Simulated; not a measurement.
The numbers below are computed, except where a source is named.
Es+, 98 electrons, occupied as [Rn] 5f11 7s1 (the NIST ground configuration).

Code: a radial shooting solver on a logarithmic mesh with Libxc functionals. Model: scalar-relativistic Kohn-Sham, r2SCAN, spin-polarised, spherical densities, finite nucleus; open shells are filled with parallel spins first (spin-orbit coupling, left out, can overturn this in heavy ions); meta-GGA in the generalised Kohn-Sham scheme; Fermi nuclear charge, rms radius 5.85 fm (estimated from 0.836 A^(1/3) + 0.57 fm).

Energy parts (Ry):
| part | energy |
|---|---|
| total | -67596.7479 |
| kinetic | 82151.0589 |
| electron-nucleus | -173525.7415 |
| Hartree | 24858.2472 |
| exchange-correlation | -1080.3125 |

Orbitals (lengths in bohr, moments of r in powers of bohr; <r^-3> diverges for s and p1/2):
orbital  occ.  eigenvalue (Ry)   <1/r>  <r^-3>      <r^2>      <r>
1s up       1        -10226.80   140.8       -  0.0002114  0.01220
1s down     1        -10226.80   140.8       -  0.0002114  0.01220
2s up       1        -1971.327   33.28       -   0.003124  0.05114
2s down     1        -1971.326   33.28       -   0.003124  0.05114
2p up       3        -1591.851   26.56   65370   0.002917  0.04873
2p down     3        -1591.850   26.56   65370   0.002917  0.04873
3s up       1        -510.7188   12.18       -    0.02003   0.1321
3s down     1        -510.6756   12.18       -    0.02003   0.1321
3p up       3        -406.8422   10.32   16360    0.02218   0.1381
3p down     3        -406.7962   10.32   16360    0.02217   0.1381
3d up       5        -326.4462   9.471    1685    0.01862   0.1263
3d down     5        -326.4108   9.472    1685    0.01862   0.1263
4s up       1        -136.4747   5.332       -    0.09095   0.2840
4s down     1        -136.4546   5.330       -    0.09097   0.2840
4p up       3        -102.5493   4.600    4475     0.1083   0.3089
4p down     3        -102.5371   4.599    4473     0.1083   0.3089
4d up       5        -71.76778   4.147   426.7     0.1173   0.3195
4d down     5        -71.75193   4.147   426.5     0.1173   0.3195
4f up       7        -40.49644   3.804   97.89     0.1118   0.3101
4f down     7        -40.46109   3.804   97.86     0.1117   0.3101
5s up       1        -31.66918   2.444       -     0.3763   0.5804
5s down     1        -31.55378   2.450       -     0.3751   0.5794
5p up       3        -20.91586   2.085    1125     0.4837   0.6566
5p down     3        -20.75632   2.090    1132     0.4820   0.6554
5d up       5        -10.42996   1.753   90.37     0.6542   0.7590
5d down     5        -10.24057   1.757   90.95     0.6530   0.7581
6s up       1         -4.91245   1.039       -      1.830    1.279
6s down     1         -4.77040   1.029       -      1.858    1.289
6p up       3         -2.39974  0.7975   169.1      2.975    1.622
6p down     3         -2.30635  0.7902   164.2      2.998    1.630
5f up       7         -0.90166   1.183   10.63      1.613    1.139
7s up       1         -0.73063  0.3500       -      14.04    3.542
5f down     4         -0.72734   1.168   10.41      1.702    1.163
7s down     0         -0.59725  0.3430       -      15.24    3.665

The highest occupied level is 5f down at -9.896 eV. Spin moment in Bohr magnetons: 4. The spin density at the nucleus is 296.3 e/bohr^3 (1s 1.4, 2s -0.8, 3s -22.3, 4s 29.1, 5s -81.6, 6s 74.5, 7s 296.1). The electron density at the nucleus is 1.255e+07 e/bohr^3 (large components only). Summed over all electrons, <r^2> = 67.88 bohr^2, which gives a Langevin (diamagnetic) susceptibility term of -53.8 x 10^-6 cm^3/mol. The density falls to 0.001 e/bohr^3 at r = 4.40 bohr. For comparison, the ionisation energy in NIST's Atomic Spectra Database is 12.2 eV (semi-empirical). In exact Kohn-Sham theory the highest level is minus the ionisation energy, but local and semilocal functionals leave it too shallow, through self-interaction and a potential that decays too fast; potentials with the right tail come closer.

Run time: the run behind this took 0.26 s of wall time on one thread (processor not recorded).
